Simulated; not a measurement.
Trial structure: SeCl4, start shape: trigonal monopyramidal.

```xyz
5

Se     0.0000     0.0000    -0.4529
Cl     0.0000     0.0000     1.8118
Cl     2.2647     0.0000    -0.4529
Cl    -1.1324     1.9613    -0.4529
Cl    -1.1324    -1.9613    -0.4529
```
Charge 0, spin multiplicity 1.

The numbers are results of PBE0-D3(BJ)/def2-TZVP, restricted, not measurements.

After 5 energy evaluations the energy has fallen by 2.21 kcal/mol and the intended bonds are there, in a shape that is trigonal monopyramidal. The end point (C3v): saddle of order 1 or more (40i, 39i cm⁻¹; values under 40i may be noise). The lowest imaginary mode moves mainly Cl4, Cl5, Cl3. The symmetry of the start probably held the run here.
Pushed off the saddle, the structure relaxes by a further 7.89 kcal/mol and now the bonds are those of the previous point, in a shape that is four-coordinate with largest angles of 176° and 102° (now against before: Cl–Se 2.14/2.32 against 2.14/2.29 Å; sorted bond angles differing by up to 56°). The end point (C2v): minimum.

Final geometry:
```xyz
5

Se    -0.3770     0.0000    -0.3212
Cl    -0.3967     0.0000     1.8172
Cl     1.7178     0.0000    -0.7503
Cl    -0.4391     2.3196    -0.3726
Cl    -0.4391    -2.3196    -0.3726
```

Bonds are judged by distance (1.2 times the sum of covalent radii, 1.32 for bridging hydrogen, 1.5 where pieces are held stiffly; atoms across a flat four-ring of two O, N, S or halogen bridges, and doubly bridged s-block atoms, are not joined).
